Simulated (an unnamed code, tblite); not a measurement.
Cost and result up the ladder for In₁₀As₁₀H₂₈ (48 atoms). The state is a singlet with charge 0. Geometry: r2SCAN-D4/def2-SVP.

```
atom   x (Å)   y (Å)   z (Å)
 In1   4.075   0.924  -3.042
 In2   0.077   5.173   1.177
 In3  -3.900   1.870   0.621
 In4   1.305  -2.659  -3.427
 In5  -3.090  -2.163  -1.464
 In6   0.043   0.724  -0.933
 In7   3.269   0.734   1.936
 In8  -0.722   0.632   3.281
 In9   0.448  -2.860   1.338
In10  -3.860  -2.434   2.757
As11   0.634   3.337  -0.777
As12   1.549  -0.078  -2.977
As13   4.559   0.311  -0.443
As14  -2.543   0.415  -1.259
As15  -0.478   3.342   3.098
As16  -3.221   0.189   2.599
As17  -1.361  -2.980  -3.414
As18   1.741  -3.617  -0.961
As19  -2.126  -3.161   0.772
As20   0.857  -0.273   1.338
 H21   5.022  -0.135  -4.020
 H22   3.928   2.641  -3.128
 H23   1.604   5.864   1.571
 H24  -1.401   5.904   0.692
 H25  -5.578   1.791   0.238
 H26  -2.916   3.291   0.796
 H27   2.130  -3.457  -4.711
 H28  -4.673  -2.633  -1.962
 H29   3.017   2.449   1.988
 H30   4.083  -0.261   3.086
 H31  -0.151   0.174   4.851
 H32   1.054  -3.858   2.607
 H33  -5.431  -2.664   2.079
 H34  -3.225  -3.041   4.241
 H35   0.262   3.900  -2.134
 H36   2.129   3.328  -1.012
 H37   0.823   0.504  -4.175
 H38   5.989   0.763  -0.217
 H39   4.888  -1.168  -0.463
 H40  -2.796   0.965  -2.650
 H41  -1.742   3.847   3.758
 H42   0.448   3.698   4.242
 H43  -3.919   0.781   3.810
 H44  -1.840  -2.433  -4.742
 H45  -1.639  -4.435  -3.730
 H46   1.755  -5.126  -1.086
 H47   3.228  -3.460  -0.730
 H48  -2.304  -4.654   0.582
```

The unnamed code on 11 threads of AMD EPYC 7R13 on a shared host and a whole NVIDIA H100 80GB HBM3; xTB runs through tblite. Times are rough, summed over both states, and most runs start from the orbitals of an earlier one. PBE0-D4/def2-TZVP serves as the yardstick here, not as an exact answer. The other state is a doublet.

In the def2 sets In takes a core potential; there is no spin–orbit coupling. The xTB rows come from tblite. Single mean-field runs in def2-TZVP are fitted with def2-universal-jkfit. HOMO above LUMO, or a gap near zero within one spin, warns that the state may not be the lowest or that an electron is smeared out.

Raw xTB energies of ions are shifted by several eV.

```tsv
level	functions	vertical IE (eV)	difference from PBE0-D4/def2-TZVP (eV)	remarks
PBE-D4/def2-TZVP (with forces)	1148	7.22	-0.43	gap within one spin near zero (+1 doublet)
PBE0-D4/def2-TZVP	1148	7.65	0.00	–
GFN1-xTB	236	10.61	2.96	–
GFN2-xTB	208	11.46	3.81	–
```

Estimate how long each takes.

PBE-D4/def2-TZVP (with forces) 26 s; PBE0-D4/def2-TZVP 45 s. On shared hardware such times vary by a factor of up to 3.

Wall time of the runs with 48 atoms in the input: PBE-D4/def2-TZVP single point in the unnamed code (2 runs), 11 to 16 s each on one NVIDIA H100 GPU, with 11 threads; PBE0-D4/def2-TZVP single point in the unnamed code (2 runs), 13 to 33 s each on one NVIDIA H100 GPU, with 11 threads. They ran on 11 threads of AMD EPYC 7R13, plus one NVIDIA H100 GPU. Each time covers all that its run computed. The machines were shared with other jobs. The unnamed code was a development build.
